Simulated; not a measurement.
Reactions of H$_{6}$OSiSn, SMILES `[SiH3][O][SnH3]`.

Computed with an electronic-structure code on PBE0-D4/def2-TZVP structures; ΔE is electronic, products minus reactants. CBS: MP2 limit from def2 TZ/QZ plus the TZ coupled-cluster correction, frozen cores. This one scheme is used for every species. Elements past krypton have def2 core potentials. For Ga, Ge, Sn outer-core shells are correlated without core-valence functions, which leaves a few kJ/mol of doubt a bond. Scalar relativity is left out up to krypton. Each species was taken in one conformer, which may not be the lowest.

(1) Order these by ΔE at CCSD(T)/CBS, lowest first. (An estimate is asked.)
A. `[SiH3][O][SnH3]` + `N[BH][GeH3]` → `N[BH][SnH3]` + `[SiH3][O][GeH3]`
B. `[SiH3][O][SnH3]` + `CCOCCCl` → `CC[O][SnH3]` + `[SiH3]OCCCl`
C. `[SiH3][O][SnH3]` + `C[SiH2][GeH3]` → `C[SiH2][SnH3]` + `[SiH3][O][GeH3]`
D. `[SiH3][O][SnH3]` + `[CH3][Ga]([CH3])[F]` → `[CH3][Ga]([F])[SiH3]` + `C[O][SnH3]`
E. `[SiH3][O][SnH3]` + NH₃ → `[NH2][SnH3]` + `O[SiH3]`
F. `[SiH3][O][SnH3]` + `N=C=C(F)[SiH3]` → `[SiH3][SiH2][O][SnH3]` + `N=C=CF`

Largest T1 diagnostic: 0.015, for `N=C=C(F)[SiH3]`.

Results:

(1) C (-8.6 kJ/mol), A (+1.6 kJ/mol), F (+15.8 kJ/mol), B (+30.7 kJ/mol), E (+48.4 kJ/mol), D (+186.1 kJ/mol).

Wall times of runs on species here: PBE0-D4/def2-TZVP vibrational analysis (16 runs), 7.5 s to 2.9 min each. They ran on 2 to 4 threads of various AMD EPYC, Arm Neoverse and Intel Xeon processors (where recorded), plus one NVIDIA H100 GPU for one of the runs. Some shared hosts and GPUs; development build.
